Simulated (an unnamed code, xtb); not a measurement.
One start, two levels: C3H12Si2 (intended: SMILES CC(C)([SiH3])[SiH3]), all coordinates scaled by 1.40.

```xyz
17

C      1.8373     0.8758     0.9757
C      0.1760    -0.0279    -0.0419
C      0.8732    -1.3052    -1.6213
Si    -1.2507    -1.4343     1.6690
Si    -1.3763     1.8505    -1.0433
H      2.7600    -0.2155     1.5915
H      1.3439     1.8045     2.1232
H      2.6857     1.7274    -0.0127
H     -0.3228    -1.9662    -2.3664
H      1.7790    -2.4346    -1.0507
H      1.7048    -0.4918    -2.6549
H     -0.0790    -2.9192     2.4812
H     -1.9344    -0.2055     3.1727
H     -2.8537    -2.2851     0.6966
H     -2.0595     3.0634     0.4736
H     -0.3046     2.9800    -2.3898
H     -2.9787     0.9839    -2.0024
```
Charge 0, spin multiplicity 1.

With GFN2-xTB (xtb) the first stationary point (minimum) lies 2438.4 kJ/mol below the start; the intended bonds are there; point group C2v.

Problem. What does PBE-D3(BJ)/def2-TZVP, restricted in the unnamed code give from the same start?

Solution. The same connectivity: the first stationary point (minimum) lies 2350.2 kJ/mol below the start; the intended bonds are there; point group C2v.
Distances (Å): C1–C2 1.543, C1–H6 1.103, C1–H7 1.100, C1–H8 1.103, C2–C3 1.543, C2–Si4 1.896, C2–Si5 1.896, C3–H9 1.100, C3–H10 1.103, C3–H11 1.103, Si4–H12 1.500, Si4–H13 1.497, Si4–H14 1.497, Si5–H15 1.497 (the first ones only); angles (°): C2–C1–H6 111.0, C2–C1–H7 112.3, C2–C1–H8 111.0, H6–C1–H7 107.6, H6–C1–H8 107.2, H7–C1–H8 107.6, C1–C2–C3 110.5, C1–C2–Si4 109.3, C1–C2–Si5 109.3, C3–C2–Si4 109.3, C3–C2–Si5 109.3, Si4–C2–Si5 109.0, C2–C3–H9 112.3, C2–C3–H10 111.0 (the first ones only). PBE-D3(BJ): Another start of this set ends 112.0 kJ/mol lower at this level (C[Si](C)(C)[SiH3]; C3v). Bonds are judged by distance (1.2 times the sum of covalent radii, 1.32 for bridging hydrogen, 1.5 where pieces are held stiffly; atoms across a flat four-ring of two O, N, S or halogen bridges, and doubly bridged s-block atoms, are not joined).
